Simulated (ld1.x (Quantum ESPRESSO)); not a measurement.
Building the PAW potential for Ra (PW91, scalar-relativistic).

ld1.x (Quantum ESPRESSO) 7.5 input, shortened:

```
&input
   title='Ra', zed=88., rel=1, dft='PW91', iswitch=3,
   config='[Rn] 5f-2 6d0 7s0 7p0'
 /
 &inputp
   pseudotype=3, lpaw=.true., tm=.true., lloc=-1, rcloc=2.15,
   nlcc=.true., rcore=1.35,
   which_augfun='BESSEL', rmatch_augfun=2.25
 /
8
6S  1  0   2.00   0.00  2.30  2.75  0.0
7S  2  0   0.00   0.00  2.30  2.75  0.0
6P  2  1   6.00   0.00  3.15  3.60  0.0
7P  3  1   0.00   0.00  3.15  3.60  0.0
6D  3  2   0.00   0.00  2.35  2.75  0.0
6D  3  2   0.00  -0.20  2.35  2.75  0.0
5F  4  3  -2.00   0.10  2.45  3.20  0.0
5F  4  3  -2.00   2.20  2.45  3.20  0.0
 &test
   configts(1)='6s2 6p6 6d0 7s0 7p0'
 /
```

Calculated quality:

| Quantity | Value |
| --- | --- |
| Largest excitation error | +44 meV (all-electron minus pseudo) for 6s2 6p5 6d0 7s2 7p0, out of 7 test configurations |
| Lowest eigenvalue of the overlap operator | -0.19 (p channel); it is negative, so in a basis up to 400 Ry S is not positive definite and the file is unfit for use |

The ghost test of this file was not conclusive. Its overlap operator is not positive definite in a basis up to 400 Ry (lowest eigenvalue p -0.19), so the file is unfit for use: the generalised eigenproblem breaks down once the basis is large enough, and its test numbers describe a broken file.

Generation and tests took about 8 s on one core of a shared server CPU.
